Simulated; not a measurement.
Reactions of CH5ClSiTe (`[SiH3]C(Cl)[TeH]`).

Program: an electronic-structure code. Geometries: PBE0-D4/def2-TZVP. ΔE: electronic, gas phase. CCSD(T)/CBS is the MP2 limit (def2-TZVPP, def2-QZVPP) plus CCSD(T) − MP2 in def2-TZVPP, frozen cores. This one scheme is used for every species. DFT in def2-TZVPP. B3LYP here is the variant with VWN-RPA as its local correlation; programs differ in this. def2 core potentials past Kr. For Ge, I, Te outer-core shells are correlated without core-valence functions, which leaves a few kJ/mol of doubt a bond. Scalar relativity is left out up to krypton. One conformer a species, not always the lowest.

```
                                                                            reaction  CCSD(T)/CBS(def2) (eV)
`[SiH3]C(Cl)[TeH]` + `[NH2][Al]([NH2])[F]` → `[NH2][Al]([F])[NH][SiH3]` + `ClC[TeH]`                       ?
        `[SiH3]C(Cl)[TeH]` + `[NH2][GeH2][OH]` → `[OH][GeH2][NH][SiH3]` + `ClC[TeH]`                   -0.60
                         `[SiH3]C(Cl)[TeH]` + `CC(N)S` → `CC(S)N[SiH3]` + `ClC[TeH]`                   -0.51
                   `[SiH3]C(Cl)[TeH]` + `N[SiH2]I` → `N[SiH2][TeH]` + `[SiH3]C(Cl)I`                       ?
                           `[SiH3]C(Cl)[TeH]` + `CNCO` → `CNC[TeH]` + `OC([SiH3])Cl`                    0.24
                 `[SiH3]C(Cl)[TeH]` + `FCC[SiH3]` → `FC[TeH]` + `[SiH3]CC([SiH3])Cl`                    0.18
                     `[SiH3]C(Cl)[TeH]` + `ClB1CS1` → `[TeH]B1CS1` + `[SiH3]C(Cl)Cl`                    0.55
                `[SiH3]C(Cl)[TeH]` + `F[SiH](F)F` → `F[Si](F)(F)[SiH3]` + `ClC[TeH]`                    0.16
           `[SiH3]C(Cl)[TeH]` + `O=C[SiH](O)Cl` → `O=C[SiH](Cl)O[SiH3]` + `ClC[TeH]`                   -1.02
         `[SiH3]C(Cl)[TeH]` + `N[SiH2]O[SiH3]` → `[SiH3]N[SiH2]O[SiH3]` + `ClC[TeH]`                       ?
```

**Question.** Fill in the missing values. (An estimate is asked.)

**Answer.** Computed: `[SiH3]C(Cl)[TeH]` + `[NH2][Al]([NH2])[F]` → `[NH2][Al]([F])[NH][SiH3]` + `ClC[TeH]`: -0.54 eV; `[SiH3]C(Cl)[TeH]` + `N[SiH2]I` → `N[SiH2][TeH]` + `[SiH3]C(Cl)I`: +0.51 eV; `[SiH3]C(Cl)[TeH]` + `N[SiH2]O[SiH3]` → `[SiH3]N[SiH2]O[SiH3]` + `ClC[TeH]`: -0.52 eV.

Largest T1 diagnostic: 0.014, for `[TeH]B1CS1`.

Wall times of runs on species here (5 to 14 atoms): PBE0-D4/def2-TZVPP single point (26 runs), 1.4 to 5.5 s each on 2 to 4 threads, plus one NVIDIA H100 GPU for 2 of the runs; CCSD(T)/def2-QZVPP single point, 22 s on one NVIDIA H100 GPU, with 2 threads; PBE0-D4/def2-TZVP relaxation (26 runs), 9.5 s to 4 min each on 2 to 4 threads, plus one NVIDIA H100 GPU for 2 of the runs; PBE0-D4/def2-TZVP vibrational analysis (20 runs), 37 s to 3.9 min each on 2 to 4 threads. They ran on various AMD EPYC, Arm Neoverse and Intel Xeon processors (where recorded). Some hosts and some GPUs were shared, and the program was a development build.
